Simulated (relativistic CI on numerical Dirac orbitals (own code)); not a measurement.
# Calculated levels, Cf91+

Computed by Dirac-Coulomb-Breit CI, orbitals from a KLI potential per configuration, QED by a radiative potential, unscaled Slater integrals (own radial code, finite nucleus).

CI space (outside the closed core 1s2): 2s2 2p3, 2s 2p4, 2p5, 2s2 2p2 3s, 2s2 2p2 3p, 2p4 3s, 2s2 2p2 3d, 2p4 3p, 2p4 3d, 2s 2p3 3s, 2s 2p3 3p, 2s 2p3 3d, 2s2 2p2 4s, 2s2 2p2 4p, 2s2 2p2 4d, 2s2 2p2 4f, 2s2 2p 3s2, 2s2 2p 3s 3p, 2s2 2p 3s 3d, 2s2 2p2 5s, 2s2 2p 3p2, 2s2 2p2 5p, 2s2 2p2 5d, 2s2 2p2 5f, 2s2 2p2 5g, 2s2 2p 3p 3d, 2s 2p3 4s, 2s 2p2 3s2, 2s2 2p 3d2, 2s 2p3 4p, 2s 2p3 4d, 2s 2p3 4f, 2s 2p2 3s 3p, 2s 2p2 3s 3d, 2s 2p2 3p2, 2s 2p2 3p 3d. Levels of other configurations are missing.

The lowest level is 2s2 2p3 2P°_3/2, with 50 % of that term; Hund's rules for 2s2 2p3 give 4S° with J = 3/2, of which the calculation keeps J, while another term leads.

| No. | Configuration | Term | J | E (eV) | % | Next component (%) | Landé g |
| --- | --- | --- | --- | --- | --- | --- | --- |
| 1 | 2s2 2p3 | 2P° | 3/2 | 0.0 | 50 | 28 2D° | 1.273 |
| 2 | 2s2 2p3 | 4S° | 3/2 | 5427.4 | 56 | 44 2D° | 1.408 |
| 3 | 2s2 2p3 | 2D° | 5/2 | 5446.4 | 100 |  | 1.128 |
| 4 | 2s2 2p3 | 2P° | 1/2 | 5534.8 | 100 |  | 0.568 |
| 5 | 2s 2p4 | 4P | 5/2 | 5987.3 | 68 | 32 2D | 1.400 |
| 6 | 2s 2p4 | 2S | 1/2 | 6150.2 | 66 | 23 4P | 1.918 |
| 7 | 2s 2p4 | 2P | 3/2 | 6152.1 | 54 | 34 2D | 1.142 |
| 8 | 2s2 2p3 | 2P° | 3/2 | 10988.2 | 50 | 28 2D° | 1.264 |
| 9 | 2s 2p4 | 4P | 3/2 | 11466.8 | 87 | 9 2D | 1.568 |
| 10 | 2s 2p4 | 2D | 5/2 | 11509.6 | 68 | 32 4P | 1.251 |
| 11 | 2s 2p4 | 2P | 1/2 | 11624.9 | 66 | 34 4P | 1.303 |
| 12 | 2s 2p4 | 2D | 3/2 | 11626.6 | 57 | 42 2P | 0.960 |
| 13 | 2p5 | 2P° | 3/2 | 12245.0 | 99 |  | 1.269 |
| 14 | 2s2 2p2 3s | 4P | 1/2 | 15153.1 | 45 | 33 2S | 1.964 |
| 15 | 2s2 2p2 3p | 2P° | 1/2 | 15322.7 | 48 | 37 4D° | 0.625 |
| 16 | 2s2 2p2 3p | 2P° | 3/2 | 16940.3 | 36 | 19 4D° | 1.306 |
| 17 | 2s2 2p2 3d | 2D | 3/2 | 17061.7 | 44 | 31 4F | 0.771 |
| 18 | 2s 2p4 | 4P | 1/2 | 17101.6 | 43 | 34 2S | 1.877 |
| 19 | 2s2 2p2 3d | 2D | 5/2 | 17435.2 | 38 | 18 4D | 1.174 |
| 20 | 2p5 | 2P° | 1/2 | 17727.6 | 100 |  | 0.568 |
| 21 | 2s2 2p2 3s | 4P | 3/2 | 20616.9 | 88 | 9 2P | 1.626 |
| 22 | 2s2 2p2 3s | 2P | 1/2 | 20632.0 | 67 | 33 4P | 1.269 |
| 23 | 2s2 2p2 3s | 2D | 5/2 | 20633.2 | 66 | 34 4P | 1.269 |
| 24 | 2s2 2p2 3s | 2D | 3/2 | 20645.1 | 64 | 35 2P | 0.911 |
| 25 | 2s2 2p2 3p | 4P° | 1/2 | 20781.4 | 50 | 28 4D° | 1.710 |
| 26 | 2s2 2p2 3p | 4D° | 3/2 | 20786.2 | 53 | 23 2D° | 1.092 |
| 27 | 2s2 2p2 3p | 2F° | 5/2 | 20795.7 | 51 | 30 2D° | 1.003 |
| 28 | 2s2 2p2 3p | 2P° | 3/2 | 20877.0 | 43 | 25 2D° | 1.268 |
| 29 | 2s 2p3 3s | 4P° | 5/2 | 21119.7 | 49 | 24 6S° | 1.542 |
| 30 | 2s 2p3 3s | 2P° | 3/2 | 21166.4 | 36 | 23 4S° | 1.373 |

Energies count from the lowest computed level; ° marks odd parity.

The mean weight of the leading LS term, summed over parents, in these 30 levels is 61 %, and that of the leading jj configuration (from the same eigenvectors) 100 %, so jj coupling describes them better and the LS labels are nominal.

At this charge energies of transitions that change n are usually good to better than 1 %, and those within a shell (Δn = 0) to a few per cent.

LS names give the leading component of a level, which can be under half, so a name can repeat, a term be missing and a line seem to break the LS rules.

Timing: the calculation behind this needed 4.5 s on one thread (processor not recorded).
